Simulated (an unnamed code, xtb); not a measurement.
# Two structures of C3H6GaNS

We compare a, a singlet given by its coordinates, with b, a singlet given by its coordinates. Both are isolated molecules in the gas phase, relaxed with B3LYP/def2-SVP.

a (Å):

```xyz
12

C     1.8661    0.6113   -1.2597
C    -1.1100   -1.0401   -0.8816
C    -2.3889   -0.9947   -0.2254
Ga    0.5292   -0.1911   -0.0503
N    -3.3949   -0.9356    0.3541
S    -0.2923   -2.7293   -0.8526
H     2.8859    0.3314   -0.9541
H     1.7096    0.3060   -2.3051
H     1.7919    1.7106   -1.2076
H     0.6035   -0.3407    1.5091
H    -1.1992   -0.7891   -1.9483
H    -0.4601   -2.9543    0.4726
```

Close contacts (Å): C1–Ga4 1.97, C2–C3 1.44, C2–Ga4 2.02, C2–S6 1.88, C3–N5 1.16, Ga4–S6 2.79, C1–H7 1.10, C1–H8 1.10, C1–H9 1.10, C2–H11 1.10, Ga4–H10 1.57, S6–H12 1.35.

b (Å):

```yaml
atoms:
  - { symbol: C, position_ang: [-0.3206, -2.3220, -1.0415] }
  - { symbol: C, position_ang: [-1.1038, -1.1752, -0.6402] }
  - { symbol: C, position_ang: [1.9611, -0.1345, 0.4096] }
  - { symbol: Ga, position_ang: [0.0013, 0.0733, 0.5204] }
  - { symbol: N, position_ang: [0.3786, -3.2153, -1.2976] }
  - { symbol: S, position_ang: [1.8569, -1.4846, 1.7070] }
  - { symbol: H, position_ang: [-2.0026, -1.4946, -0.0901] }
  - { symbol: H, position_ang: [-1.4381, -0.6086, -1.5254] }
  - { symbol: H, position_ang: [-0.7119, 1.0429, 1.5196] }
  - { symbol: H, position_ang: [2.5719, 0.6693, 0.8402] }
  - { symbol: H, position_ang: [2.4320, -0.5250, -0.5004] }
  - { symbol: H, position_ang: [1.5864, -2.4979, 0.8459] }
```

Close contacts (Å): C1–C2 1.45, C1–N5 1.16, C2–Ga4 2.03, C3–Ga4 1.97, C3–S6 1.88, Ga4–S6 2.70, C2–H7 1.10, C2–H8 1.10, C3–H10 1.10, C3–H11 1.10, Ga4–H9 1.56, S6–H12 1.36.

Task: Which of the two would you expect CCSD(T)/def2-SVP + ΔMP2/def2-TZVPP electronic energies to favour?

Result: Structure b; the calculation gives E(b) − E(a) = −0.159 eV.

How the difference moves with the method:

```json
{"level": "B3LYP/def2-SVP", "geometry": "B3LYP/def2-SVP", "E(b) − E(a) (eV)": "−0.114", "departure from the last row (eV)": "+0.045", "job, with rough time for the two": "optimisation, 80 s"}
{"level": "HF/def2-SVP", "geometry": "B3LYP/def2-SVP", "E(b) − E(a) (eV)": "−0.118", "departure from the last row (eV)": "+0.041", "job, with rough time for the two": "part of the CCSD(T) run"}
{"level": "MP2/def2-SVP", "geometry": "B3LYP/def2-SVP", "E(b) − E(a) (eV)": "−0.089", "departure from the last row (eV)": "+0.070", "job, with rough time for the two": "part of the CCSD(T) run"}
{"level": "CCSD(T)/def2-SVP", "geometry": "B3LYP/def2-SVP", "E(b) − E(a) (eV)": "−0.099", "departure from the last row (eV)": "+0.060", "job, with rough time for the two": "single point"}
{"level": "CCSD(T)/def2-SVP + ΔMP2/def2-TZVPP", "geometry": "B3LYP/def2-SVP", "E(b) − E(a) (eV)": "−0.159", "departure from the last row (eV)": "", "job, with rough time for the two": "single point, 65 s"}
```

None of the levels shown reverses the order. The largest departure from CCSD(T)/def2-SVP + ΔMP2/def2-TZVPP is that of MP2/def2-SVP, 0.070 eV. Levels run at GFN2-xTB geometries aren't shown. The last row adds to CCSD(T) the change of the MP2 difference between the two basis sets, here −0.060 eV.

With thermal terms from frequencies at re-optimised GFN2-xTB minima (ideal gas, soft modes damped towards free rotors, one conformer each, 298.15 K, 1 atm): on the last row, ΔE + ΔZPE = −0.139, ΔH = −0.153, ΔG = −0.114 eV.

The correlated steps freeze 18 core orbitals; the filled d shell of Ga is correlated, in a basis made for valence electrons. Codes used: unnamed code, xtb 6.7.1; the last row on 2 threads of Intel(R) Xeon(R) Platinum 8375C CPU @ 2.90GHz (Ice Lake) on a shared host.

Wall time of the runs with 12 atoms in the input: unnamed code (10 runs), 0.5 to 49 s each. They ran on 2 threads of Intel Xeon Platinum 8375C (Ice Lake). The times give a sense of scale. The machines were shared, and the unnamed code was a development build.
